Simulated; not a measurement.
Consider the ligand exchange at the Al–C bond: `[NH2][AlH][CH2][GeH3]` + `BS` → `B[S][AlH][NH2]` + `[CH3][GeH3]`.

Gas-phase electronic energies from the program, PBE0-D4/def2-TZVP geometries. CBS: MP2 limit from def2 TZ/QZ plus the TZ coupled-cluster correction, frozen cores. This one scheme is used for every species. For Ge outer-core shells are correlated without core-valence functions, which leaves a few kJ/mol of doubt a bond. Scalar relativity is left out up to krypton. One conformer a species, not always the lowest.

```csv
species,SCS-MP2/def2-QZVPP energy (Eh)
`[NH2][AlH][CH2][GeH3]`,-2415.40265
`BS`,-424.32676
`B[S][AlH][NH2]`,-722.28892
`[CH3][GeH3]`,-2117.47641
```

(1) Work out ΔE.

Largest T1 diagnostic among the species: 0.015.

Answers

(1) ΔE = (-722.28892) + (-2117.47641) − (-2415.40265) − (-424.32676) = -0.03592 Eh = -0.98 eV. CCSD(T)/CBS gives -0.95 eV.

In def2-TZVPP, CCSD(T) changes the Hartree–Fock value by +0.10 eV (the triples alone add +0.00 eV) and MP2 changes it by +0.06 eV.

Wall times of runs on species here (5 to 12 atoms): PBE0-D4/def2-TZVPP single point (4 runs), 0.55 to 3.5 s each on 2 to 4 threads; PBE0-D4/def2-TZVP vibrational analysis (3 runs), 8 s to 2 min each on 2 threads. They ran on AMD EPYC 7R13 or Arm Neoverse V2 (where recorded). Some hosts were shared, and the program was a development build.
